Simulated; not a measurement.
Program: an electronic-structure code.

The input (input.yaml):

```yaml
crystal:
  periodic: [false, false, false]
  atoms:
    - { symbol: Ge, position_ang: [-0.144142, 0.463417, 0.266307] }
    - { symbol: H, position_ang: [-0.438008, 1.898183, 1.422527] }
    - { symbol: C, position_ang: [1.066213, -1.159467, -0.097141] }
    - { symbol: H, position_ang: [0.391039, -2.01782, -0.507646] }
    - { symbol: H, position_ang: [1.983825, -0.924409, -0.502277] }
    - { symbol: H, position_ang: [1.814484, -1.286018, 0.910433] }
    - { symbol: H, position_ang: [-0.436192, 1.598334, -0.867208] }
    - { symbol: H, position_ang: [-1.487509, -0.449274, 0.265584] }
basis:
  gaussian: { orbitals: def2-SVP }
hamiltonian:
  xc: b3lyp
  dispersion: d4
md:
  timestep: 0.5
  n_steps: 25
  ensemble: nvt_langevin
  temperature: 1500.0
  initial_velocities: maxwell_boltzmann
  seed: 417809
  friction: 0.001
  dt: 0.5
```

Launched with:

```bash
$ dft run input.yaml --threads 1 --pin off --max-ram 2048MiB --backend cpu --events-out ev --progress --plain --runs-dir out
```

Task: What happens when this is run?

Result: The input was rejected before any iteration.

```
Error: YAML parse error: error: line 25 column 3: unknown field `dt`, expected one of timestep, n_steps, ensemble, temperature, temperature_schedule, friction, pressure, stress_2d, fix_cell, beads, quantum_up_to, nose_hoover, initial_velocities, initial_site_velocities, seed, constraints, density_extrapolation, masses
  --> <input>:25:3
   |
23 |   seed: 417809
24 |   friction: 0.001
25 |   dt: 0.5
   |   ^ unknown field `dt`, expected one of timestep, n_steps, ensemble, temperature, temperature_schedule, friction, pressure, stress_2d, fix_cell, beads, quantum_up_to, nose_hoover, initial_velocities, initial_site_velocities, seed, constraints, density_extrapolation, masses
```

Time and hardware: the B3LYP-D4/def2-SVP dynamics run behind this (8 atoms in its input) lasted 0.03 s of wall time on one thread of Arm Neoverse V1. The host was shared with other jobs. The program was a development build.
